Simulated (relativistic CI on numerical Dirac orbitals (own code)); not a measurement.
A reference radial Dirac CI calculation of Ts III gave the lowest total energy -53329.58096 Ha in 25 SCF steps, from this input:

```
atom Ts  Z=117  charge=2  electrons=115
nucleus A=294  rms_radius_fm=6.1289
hamiltonian dirac-coulomb  breit=on  qed=on  c_scale=1
orbitals kli  potential=per-configuration
slater_scale 1
correlation none
mixing on
grid step=0.0125 r_max=107.9
scf mixing=0.4 start=green max_iterations=150 tolerance=2e-08 node_fill=0.05
configurations
  [Rn] 5f14 6d10 7s2 7p3
  [Rn] 5f14 6d10 7s2 7p2 7d
end
```

One setting was then changed, and the output read:

```
SCF 1: [Rn] 5f14 6d10 7s2 7p3
 iter      energy (Ha)   residual   last orbital (Ha)
    1    -53420.876172   3.66e+00     -1.37926
    2    -53481.336024   1.73e+00     -0.92453
    3    -53489.846324   6.16e-01     -0.83341
    4    -53491.140277   9.47e-02     -0.85627
    5    -53491.149465   3.20e-02     -0.84628
    6    -53491.154659   1.09e-02     -0.83974
    7    -53491.158324   3.37e-03     -0.84286
    8    -53491.157584   2.66e-04     -0.84206
    9    -53491.157661   8.47e-05     -0.84205
   10    -53491.157677   3.10e-06     -0.84207
   11    -53491.157677   7.36e-07     -0.84208
   12    -53491.157677   2.75e-08     -0.84208
   13    -53491.157677   1.72e-09     -0.84208
SCF 2: [Rn] 5f14 6d10 7s2 7p2 7d
 iter      energy (Ha)   residual   last orbital (Ha)
    1    -53420.931241   3.66e+00     -0.66796
    2    -53480.821462   1.73e+00     -0.48053
    3    -53489.337531   6.17e-01     -0.44739
    4    -53490.628805   8.82e-02     -0.45448
    5    -53490.636427   3.32e-02     -0.45095
    6    -53490.641985   1.12e-02     -0.44787
    7    -53490.645568   3.19e-03     -0.44899
    8    -53490.645046   4.20e-04     -0.44874
    9    -53490.644961   1.60e-04     -0.44867
   10    -53490.644993   1.10e-06     -0.44869
   11    -53490.644993   6.34e-07     -0.44869
   12    -53490.644993   9.73e-09     -0.44869
orbital energies (Ha): 6s -8.2029  6p1/2 -6.5252  6p3/2 -4.0345  6d3/2 -2.0179  6d5/2 -1.7891  7s -1.6265  7p1/2 -1.1862  7p3/2 -0.8421
configuration averages (Ha): Dirac-Coulomb, Breit, QED
  7p3                         -53491.157677   95.475595   66.470928
  7p2 7d                      -53490.644993   95.473823   66.470618
levels: no., configuration, term, J, E (cm-1), weight
   1 7p3                    2P*  3/2              0.0  0.45
   2 7p3                    4S*  3/2          72700.4  0.53
   3 7p2 7d                 2D   3/2          77778.5  0.38
   4 7p3                    2D*  5/2          79666.2  1.00
   5 7p2 7d                 2D   5/2          83233.6  0.31
   6 7p3                    2P*  1/2          89641.3  1.00
   7 7p2 7d                 2P   3/2         153127.4  0.46
   8 7p2 7d                 4F   5/2         153790.2  0.49
   9 7p2 7d                 4F   7/2         154410.6  0.51
  10 7p2 7d                 4D   1/2         155336.1  0.82
  11 7p2 7d                 4P   5/2         158428.2  0.39
  12 7p2 7d                 2F   7/2         158736.9  0.41
  13 7p2 7d                 4D   3/2         159836.6  0.47
  14 7p2 7d                 2G   9/2         160036.0  0.60
lowest total energy -53329.580104 Ha
end: converged
```

(1) Which setting was changed?
A. SCF mixing
B. speed of light
C. grid step
D. QED terms

Answers

(1) C. The grid step 0.03.
